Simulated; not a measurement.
`C=C([SiH3])C(=O)S` + NH₃ → `NC(=O)S` + `C=C[SiH3]`  (substitution at a C–C bond)

Isolated molecules relaxed with PBE0-D4/def2-TZVP; ΔE leaves out vibrations. CBS: MP2 limit from def2 TZ/QZ plus the TZ coupled-cluster correction, frozen cores. This one scheme is used for every species. DFT in def2-TZVPP. B3LYP here is the variant with VWN-RPA as its local correlation; programs differ in this. Each species was taken in one conformer, which may not be the lowest.

```csv
level,ΔE (kcal/mol),difference from CCSD(T)/CBS
PBE-D4,-4.3,-1.7
r2SCAN-D4,-5.0,-2.4
PBE0-D4,-5.2,-2.6
B3LYP-D4,-4.6,-2.0
ωB97X-V,-5.8,-3.2
B2PLYP,-5.2,-2.6
PBE,-6.0,-3.4
r2SCAN,-5.5,-2.9
PBE0,-6.7,-4.1
B3LYP,-7.3,-4.7
HF/def2-TZVPP,-9.7,-7.1
MP2/def2-TZVPP,-2.0,0.6
SCS-MP2/def2-TZVPP,-3.0,-0.4
CCSD(T)/def2-TZVPP,-2.7,-0.1
HF/def2-QZVPP,-9.6,-7.0
SCS-MP2/def2-QZVPP,-2.9,-0.3
CCSD(T)/CBS,-2.6,0
```

Largest T1 diagnostic among the species: 0.016.

From PBE to PBE0 (25 % exact exchange), in def2-TZVPP and without D4, ΔE moves by −0.7 kcal/mol. In def2-TZVPP, CCSD(T) changes the Hartree–Fock value by +6.9 kcal/mol (the triples alone add +1.3 kcal/mol) and MP2 changes it by +7.6 kcal/mol. The D4 term adds +2.6 kcal/mol with B3LYP and +1.5 kcal/mol with PBE0; it sums over pairs of atoms, weighted by their polarisabilities, and B3LYP, whose exchange is more repulsive, gets the larger term.

CCSD(T)/CBS has its own doubt, a few kJ/mol and more with outer-core shells, so smaller differences from it don't rank the levels.

Wall times of runs on species here (4 to 12 atoms): PBE-D4/def2-TZVPP single point (4 runs), 1.1 to 3.5 s each on 2 to 4 threads; r2SCAN-D4/def2-TZVPP single point (4 runs), 1.4 to 7 s each on 2 to 4 threads; MP2/def2-QZVPP single point (3 runs), 11 to 43 s each on 2 to 4 threads; PBE0-D4/def2-TZVP vibrational analysis (3 runs), 7.5 to 65 s each on 2 threads. They ran on AMD EPYC 7R13 or Arm Neoverse V2 (where recorded). Some hosts were shared, so the times are rough. The program was a development build.
